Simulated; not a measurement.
Reactions of `[CH3][Al]([OH])[O][SiH3]`.

Isolated molecules relaxed with PBE0-D4/def2-TZVP; ΔE leaves out vibrations. CBS: MP2 limit from def2 TZ/QZ plus the TZ coupled-cluster correction, frozen cores. Elements past krypton have def2 core potentials. For Br, Cd, Ge, Sn outer-core shells are correlated without core-valence functions, which leaves a few kJ/mol of doubt a bond. Scalar relativity is left out up to krypton. One conformer a species, not always the lowest.

Question: Order these by ΔE at CCSD(T)/CBS, lowest first. (Estimate.)
A. `[CH3][Al]([OH])[O][SiH3]` + `[F][Zn][O][SiH3]` → `[OH][Al]([O][SiH3])[O][SiH3]` + `[CH3][Zn][F]`
B. `[CH3][Al]([OH])[O][SiH3]` + `CBNC[SiH3]` → `[CH3][Al]([SiH3])[O][SiH3]` + `CBNCO`
C. `[CH3][Al]([OH])[O][SiH3]` + `[SiH3][NH][AlH][Cl]` → `[SiH3][N]([SiH3])[AlH][Cl]` + `[CH3][Al]([OH])[OH]`
D. `[CH3][Al]([OH])[O][SiH3]` + `[OH][Cd][O][SiH3]` → `[SiH3][O][Cd][O][SiH3]` + `[CH3][Al]([OH])[OH]`
E. `[CH3][Al]([OH])[O][SiH3]` + `[OH][Al]([F])[Br]` → `[CH3][Al]([OH])[Br]` + `[OH][Al]([F])[O][SiH3]`
F. `[CH3][Al]([OH])[O][SiH3]` + `C[BH][GeH2][CH3]` → `C[BH][GeH2][SiH3]` + `C[O][Al]([CH3])[OH]`
G. `[CH3][Al]([OH])[O][SiH3]` + `[CH3][AlH][SnH3]` → `[SiH3][AlH][SnH3]` + `C[O][Al]([CH3])[OH]`
H. `[CH3][Al]([OH])[O][SiH3]` + `C[SiH](F)Cl` → `F[SiH]([SiH3])Cl` + `C[O][Al]([CH3])[OH]`

Answer: A (-96.0 kJ/mol), E (-5.4 kJ/mol), D (+6.5 kJ/mol), C (+54.4 kJ/mol), F (+173.9 kJ/mol), B (+183.4 kJ/mol), G (+208.3 kJ/mol), H (+236.2 kJ/mol).

Largest T1 diagnostic: 0.017, for `[F][Zn][O][SiH3]`.

Wall-clock times of runs on species here (5 to 15 atoms): PBE0-D4/def2-TZVP relaxation (22 runs), 5.5 s to 3.7 min each on 2 to 8 threads, plus one NVIDIA H100 GPU for 2 of the runs; PBE0-D4/def2-TZVP vibrational analysis (18 runs), 15 s to 3.2 min each on 2 to 8 threads, plus one NVIDIA H100 GPU for 2 of the runs. They ran on various AMD EPYC, Arm Neoverse and Intel Xeon processors (where recorded). Some hosts and some GPUs were shared, and the program was a development build.
